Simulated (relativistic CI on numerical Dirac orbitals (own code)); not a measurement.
Inner-shell lines of Zn¹⁷⁺

Method of calculation: Dirac-Coulomb-Breit CI, orbitals from a KLI potential per configuration, model QED, unscaled Slater integrals (own radial code, finite nucleus).

Configuration list (outside the closed core 1s2 2p6): 2s2 3s2 3p, 2s 3s2 3p2, 2s 3s2 3p 4p, 2s 3s 3p3, 2s 3s 3p2 4p, 2s2 3s 3p2. Levels of other configurations are missing.

The table holds the strongest lines. The upper levels have an inner-shell vacancy. Auger decay, open to those above the ionisation limit, is not computed, and radiative decays to configurations outside the model are missing too. Absolute energies can be off by a few tenths of a per cent, so close lines can change order. LS names give the leading component, which can be well under half, for lower levels too. Brackets number the levels in order of energy.

```
 E (eV)                      Upper                   Lower   A (s⁻¹)  gA (s⁻¹)
1222.97     2s 3s 3p3 4S°_3/2 [20]   2s2 3s 3p2 4P_5/2 [5]  1.01e+13  4.05e+13
1224.21     2s 3s2 3p2 2P_1/2 [14]  2s2 3s2 3p 2P°_3/2 [2]  4.79e+12  9.57e+12
1225.40     2s 3s 3p3 4S°_3/2 [20]   2s2 3s 3p2 4P_3/2 [4]  7.31e+12  2.92e+13
1225.46     2s 3s 3p3 2P°_3/2 [31]   2s2 3s 3p2 2S_1/2 [8]  5.86e+12  2.35e+13
1226.15     2s 3s2 3p2 2P_3/2 [15]  2s2 3s2 3p 2P°_3/2 [2]  6.24e+12  2.50e+13
1226.20     2s 3s 3p3 2D°_5/2 [33]  2s2 3s 3p2 2P_3/2 [10]  5.21e+12  3.13e+13
1226.65     2s 3s 3p3 2D°_3/2 [28]   2s2 3s 3p2 2D_3/2 [6]  9.61e+12  3.84e+13
1227.41     2s 3s 3p3 2D°_5/2 [29]   2s2 3s 3p2 2D_5/2 [7]  1.12e+13  6.74e+13
1227.57     2s 3s 3p3 4S°_3/2 [20]   2s2 3s 3p2 4P_1/2 [3]  4.85e+12  1.94e+13
1229.18     2s 3s2 3p2 2P_1/2 [14]  2s2 3s2 3p 2P°_1/2 [1]  1.30e+13  2.60e+13
1230.00     2s 3s2 3p2 2D_5/2 [16]  2s2 3s2 3p 2P°_3/2 [2]  5.39e+12  3.23e+13
1230.99     2s 3s2 3p2 2D_3/2 [17]  2s2 3s2 3p 2P°_3/2 [2]  1.02e+13  4.07e+13
1231.12     2s 3s2 3p2 2P_3/2 [15]  2s2 3s2 3p 2P°_1/2 [1]  7.74e+12  3.09e+13
1231.70     2s 3s 3p3 4D°_7/2 [24]   2s2 3s 3p2 4P_5/2 [5]  6.14e+12  4.91e+13
1232.45     2s 3s 3p3 2P°_1/2 [30]   2s2 3s 3p2 2D_3/2 [6]  9.33e+12  1.87e+13
1232.74     2s 3s 3p3 2P°_3/2 [31]   2s2 3s 3p2 2D_3/2 [6]  4.65e+12  1.86e+13
1233.11     2s 3s 3p3 4D°_3/2 [21]   2s2 3s 3p2 4P_3/2 [4]  2.68e+12  1.07e+13
1233.13     2s 3s 3p3 4D°_5/2 [22]   2s2 3s 3p2 4P_3/2 [4]  6.01e+12  3.60e+13
1235.28     2s 3s 3p3 4D°_3/2 [21]   2s2 3s 3p2 4P_1/2 [3]  3.44e+12  1.38e+13
1235.43     2s 3s 3p3 4D°_1/2 [23]   2s2 3s 3p2 4P_1/2 [3]  5.85e+12  1.17e+13
1237.37     2s 3s 3p3 4P°_5/2 [26]   2s2 3s 3p2 4P_5/2 [5]  5.85e+12  3.51e+13
1237.52     2s 3s 3p3 4P°_3/2 [27]   2s2 3s 3p2 4P_5/2 [5]  3.48e+12  1.39e+13
1238.43     2s 3s2 3p2 2S_1/2 [18]  2s2 3s2 3p 2P°_3/2 [2]  6.05e+12  1.21e+13
1239.77     2s 3s 3p3 4P°_1/2 [25]   2s2 3s 3p2 4P_3/2 [4]  5.88e+12  1.18e+13
1524.57  2s 3s 3p2 4p 4D°_3/2 [66]   2s2 3s 3p2 4P_3/2 [4]  1.66e+12  6.63e+12
1525.43  2s 3s 3p2 4p 4D°_7/2 [70]   2s2 3s 3p2 4P_5/2 [5]  2.68e+12  2.14e+13
1525.74  2s 3s 3p2 4p 4D°_5/2 [68]   2s2 3s 3p2 4P_3/2 [4]  2.76e+12  1.66e+13
1526.13  2s 3s 3p2 4p 2D°_3/2 [94]   2s2 3s 3p2 2D_3/2 [6]  2.61e+12  1.04e+13
1526.34  2s 3s 3p2 4p 4P°_3/2 [72]   2s2 3s 3p2 4P_5/2 [5]  1.89e+12  7.56e+12
1526.62  2s 3s 3p2 4p 2F°_5/2 [97]   2s2 3s 3p2 2D_3/2 [6]  2.68e+12  1.61e+13
1526.82  2s 3s 3p2 4p 4P°_5/2 [73]   2s2 3s 3p2 4P_5/2 [5]  2.53e+12  1.52e+13
1530.81   2s 3s2 3p 4p 2D_5/2 [50]  2s2 3s2 3p 2P°_3/2 [2]  3.90e+12  2.34e+13
1530.95   2s 3s2 3p 4p 2D_3/2 [44]  2s2 3s2 3p 2P°_1/2 [1]  2.94e+12  1.18e+13
1531.49  2s 3s 3p2 4p 4D°_7/2 [80]   2s2 3s 3p2 4P_5/2 [5]  1.34e+12  1.07e+13
1531.99   2s 3s2 3p 4p 2S_1/2 [52]  2s2 3s2 3p 2P°_3/2 [2]  3.99e+12  7.98e+12
```

Timing: the run behind this needed 0.4 s on one thread (processor not recorded).
